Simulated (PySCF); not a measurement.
Gas-phase XPS of Cu(THT)(CN), computed

Compound: Cu(THT)(CN), C5H8CuNS (singlet state).
Structure used (PBE0-D3(BJ)/def2-SVP), in Å, numbered top down from 1:
```
atom  x, y, z in Å
Cu1    1.0351   -1.0986   -1.7940
S2     1.0544   -1.1058    0.4365
C3    -0.7688   -1.1541    0.7598
C4    -1.1632    0.2543    1.1966
C5    -0.2325    1.2355    0.4946
C6     1.1733    0.7074    0.7177
H7    -0.9588   -1.9153    1.5283
H8    -1.2692   -1.4601   -0.1686
H9    -2.2224    0.4457    0.9683
H10   -1.0409    0.3505    2.2877
H11   -0.4488    1.2640   -0.5870
H12   -0.3374    2.2602    0.8830
H13    1.9254    1.1185    0.0312
H14    1.5145    0.8630    1.7523
C15    0.9085   -0.9529   -3.6427
N16    0.7964   -0.8464   -4.7973
```

Computed with PySCF 2.14.0, delta-SCF UKS SCAN, pcX-2 on the ionised atom (unc-x2c-TZVPall on a metal), pcseg-1 elsewhere, spin-free X2C. These are vertical core ionisation energies against the vacuum level, from separate self-consistent calculations with and without the core hole.

Task: Give the core binding energies atom by atom.

Result: 
```tsv
atom(s)	environment	level	binding energy (eV)	2p1/2 (eV)	above the level's lowest (eV)	count
C15	carbon bonded to Cu and N	C 1s	289.69	–	0.00	1
C4/C5	carbon bonded to 2 C and 2 H	C 1s	291.86	–	+2.17	2
C3/C6	carbon bonded to C, S and 2 H	C 1s	292.11	–	+2.42	2
N16	nitrogen bonded to C	N 1s	403.00	–	0.00	1
Cu1	copper bonded to C and S	Cu 2p3/2	938.19	958.86	0.00	1
S2	sulfur bonded to 2 C and Cu	S 1s	2478.49	–	0.00	1
```

Lowest listed C 1s: C15, bonded to N and Cu. Highest, 2.42 eV above it: C3/C6, bonded to S, C and 2 H.

Task: Which photon wavelength matches the C 1s of C3/C6 threshold?

Result: λ = hc/E = 12398.42 eV Å / 292.11 eV = 42.444 Å.

Task: Express the binding energy of C 1s of C3/C6 in atomic units and per mole.

Result: 292.11 eV = 10.7348 Eh = 28184 kJ/mol.

Topologically equivalent atoms share the value of their first member; where this conformer doesn't relate them by symmetry, their own values could differ. Not every level is listed. Spin–orbit coupling isn't in the SCF: each 2p doublet comes from a relaxed spin-free hole plus a matrix of the shell (mean-field spin–orbit coupling and the ground-state 2p splitting), with 2p3/2 averaged over its two sublevels. 2p1/2 minus 2p3/2 (ligand field included): Cu 20.67 eV. Satellites of the metal's 2p lines aren't described. Isolated species at its PBE0-D3(BJ)/def2-SVP geometry, gas phase. Metal 2p energies of this one-determinant scheme are less reliable than its 1s energies.

Time: 1.9 min wall; peak memory 0.89 GiB. Hardware: one thread, Arm Neoverse V1 (aarch64), on a shared host.
